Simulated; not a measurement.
C2H3BF2O, SMILES FB(C(C)=O)F.

Geometry optimised at ωB97X-D3(BJ)/def2-SVP. This is a generated structure with no PubChem entry under its InChIKey; it may be hypothetical. One conformer was computed; it need not be the lowest.

Two levels are set side by side: PBE/def2-TZVPD and PBE0/def2-TZVPD. Energy differences of separate SCF runs at the same geometry; the states with an electron removed or added have multiplicity 2 and 2. Differences are taken from unrounded values.

```json
[
 {"quantity": "vertical ionisation energy (eV)", "PBE": "9.72"},
 {"quantity": "vertical singlet–triplet gap (eV)", "PBE": "2.29"}
]
```

**Question.** These are the PBE values. What does PBE0 give? (The exact figures need the calculation; the answer reports its results.)

**Answer.** 
| quantity | PBE0 | PBE minus PBE0 |
|---|---|---|
| vertical ionisation energy (eV) | 9.93 | -0.22 |
| vertical singlet–triplet gap (eV) | 2.33 | -0.04 |
